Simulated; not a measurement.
Reactions of `C[CH2][Zn][NH2]`.

Isolated molecules relaxed with PBE0-D4/def2-TZVP; ΔE leaves out vibrations. CBS: MP2 limit from def2 TZ/QZ plus the TZ coupled-cluster correction, frozen cores. This one scheme is used for every species. DFT in def2-TZVPP. For Br outer-core shells are correlated without core-valence functions, which leaves a few kJ/mol of doubt a bond. Scalar relativity is left out up to krypton. Each species was taken in one conformer, which may not be the lowest.

```
                                                               reaction  CCSD(T)/CBS(def2) (kcal/mol)
                        `C[CH2][Zn][NH2]` + H₂ → `[CH3][Zn][NH2]` + CH₄                             ?
                           `C[CH2][Zn][NH2]` + H₂ → `C[CH2][ZnH]` + NH₃                             ?
                     `C[CH2][Zn][NH2]` + CH₃OH → `C[O][Zn][NH2]` + `CC`                         -14.0
                       `C[CH2][Zn][NH2]` + HBr → `[NH2][Zn][Br]` + `CC`                         -43.5
             `C[CH2][Zn][NH2]` + `[SiH3]S` → `CCS[SiH3]` + `[NH2][ZnH]`                           4.6
                       `C[CH2][Zn][NH2]` + H₂O → `[NH2][Zn][OH]` + `CC`                         -15.9
    `C[CH2][Zn][NH2]` + `C[O][AlH2]` → `C[CH2][ZnH]` + `C[O][AlH][NH2]`                         -16.7
                 `C[CH2][Zn][NH2]` + `C#CCO` → `C#CCOCC` + `[NH2][ZnH]`                           9.2
            `C[CH2][Zn][NH2]` + `O[SiH3]` → `[NH2][Zn][O][SiH3]` + `CC`                             ?
`C[CH2][Zn][NH2]` + `CO[SiH](S)Cl` → `CO[SiH](Cl)SC` + `[CH3][Zn][NH2]`                          -2.4
```

(1) Fill in the missing values. (An estimate is asked.)

Largest T1 diagnostic: 0.017, for `[NH2][Zn][OH]`.

Results:

(1) The calculation gave: `C[CH2][Zn][NH2]` + H₂ → `[CH3][Zn][NH2]` + CH₄: -20.9 kcal/mol; `C[CH2][Zn][NH2]` + H₂ → `C[CH2][ZnH]` + NH₃: +1.1 kcal/mol; `C[CH2][Zn][NH2]` + `O[SiH3]` → `[NH2][Zn][O][SiH3]` + `CC`: -22.5 kcal/mol.

Wall times of runs on species here (2 to 14 atoms): PBE0-D4/def2-TZVPP single point (24 runs), 0.05 to 7.5 s each on 2 to 4 threads, plus one NVIDIA H100 GPU for one of the runs; PBE0-D4/def2-TZVP vibrational analysis (22 runs), 0.15 s to 6.6 min each on 2 to 4 threads, plus one NVIDIA H100 GPU for one of the runs. They ran on various AMD EPYC and Arm Neoverse processors (where recorded). Some hosts and some GPUs were shared, and the program was a development build.
